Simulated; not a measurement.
Species: the uranium ion U2+. Configuration: [Rn] 5f(5/2: 3, 7/2: 0) 7s1 (not the ground configuration).

Method: Dirac Kohn-Sham, BLYP, spin-unpolarised, spherical densities, finite nucleus; Fermi nuclear charge, rms radius 5.8571 fm; computed with a radial shooting solver on a logarithmic mesh with Libxc functionals.

Energy parts (eV):
| part | energy |
|---|---|
| total | -763702.30 |
| kinetic | 933850.74 |
| electron-nucleus | -1968162.40 |
| Hartree | 283651.72 |
| exchange-correlation | -13042.37 |

Orbitals (lengths in bohr, moments of r in powers of bohr; <r^-3> diverges for s and p1/2; r(90%) holds 90 % of the orbital's charge):
| orbital | occ. | eigenvalue (eV) | <r^-3> | <r> | <r^2> | r(90%) |
|---|---|---|---|---|---|---|
| 1s1/2 | 2 | -115669.1 | - | 0.01366 | 0.0002621 | 0.0253 |
| 2s1/2 | 2 | -21616.17 | - | 0.05655 | 0.003860 | 0.0895 |
| 2p1/2 | 2 | -20867.95 | - | 0.04576 | 0.002656 | 0.0775 |
| 2p3/2 | 4 | -17040.33 | 35340 | 0.05599 | 0.003821 | 0.0910 |
| 3s1/2 | 2 | -5466.824 | - | 0.1472 | 0.02497 | 0.217 |
| 3p1/2 | 2 | -5121.342 | - | 0.1382 | 0.02241 | 0.209 |
| 3p3/2 | 4 | -4239.531 | 8764 | 0.1566 | 0.02853 | 0.235 |
| 3d3/2 | 4 | -3683.515 | 1560 | 0.1351 | 0.02141 | 0.210 |
| 3d5/2 | 6 | -3504.524 | 1200 | 0.1405 | 0.02304 | 0.217 |
| 4s1/2 | 2 | -1402.824 | - | 0.3201 | 0.1159 | 0.459 |
| 4p1/2 | 2 | -1246.175 | - | 0.3183 | 0.1155 | 0.462 |
| 4p3/2 | 4 | -1016.280 | 2310 | 0.3549 | 0.1431 | 0.513 |
| 4d3/2 | 4 | -764.3992 | 385.5 | 0.3517 | 0.1425 | 0.521 |
| 4d5/2 | 6 | -722.1047 | 288.7 | 0.3626 | 0.1513 | 0.537 |
| 4f5/2 | 6 | -391.1036 | 71.16 | 0.3521 | 0.1453 | 0.546 |
| 4f7/2 | 8 | -380.0877 | 66.60 | 0.3575 | 0.1496 | 0.554 |
| 5s1/2 | 2 | -322.3253 | - | 0.6681 | 0.4990 | 0.943 |
| 5p1/2 | 2 | -261.3693 | - | 0.6949 | 0.5424 | 0.989 |
| 5p3/2 | 4 | -206.9787 | 544.4 | 0.7742 | 0.6728 | 1.10 |
| 5d3/2 | 4 | -117.3332 | 74.78 | 0.8687 | 0.8572 | 1.27 |
| 5d5/2 | 6 | -109.2773 | 55.20 | 0.8969 | 0.9140 | 1.31 |
| 6s1/2 | 2 | -61.7840 | - | 1.473 | 2.421 | 2.09 |
| 6p1/2 | 2 | -44.1096 | - | 1.642 | 3.026 | 2.36 |
| 6p3/2 | 4 | -35.0904 | 86.99 | 1.869 | 3.920 | 2.69 |
| 5f5/2 | 3 | -17.7670 | 5.840 | 1.431 | 2.515 | 2.32 |
| 5f7/2 | 0 | -16.9155 | 5.307 | 1.471 | 2.665 | 2.39 |
| 7s1/2 | 1 | -15.6801 | - | 3.491 | 13.55 | 4.95 |

The highest occupied level is 7s1/2 at -15.680 eV. The configuration is held as typed, so some empty levels lie below it. The density falls to 0.001 e/bohr^3 at r = 4.42 bohr. The electron density at the nucleus is 6.137e+06 e/bohr^3. Summed over all electrons, <r^2> = 66.40 bohr^2, which gives a Langevin (diamagnetic) susceptibility term of -52.6 x 10^-6 cm^3/mol.

The calculation behind this took 0.28 s of wall time on one thread (processor not recorded).
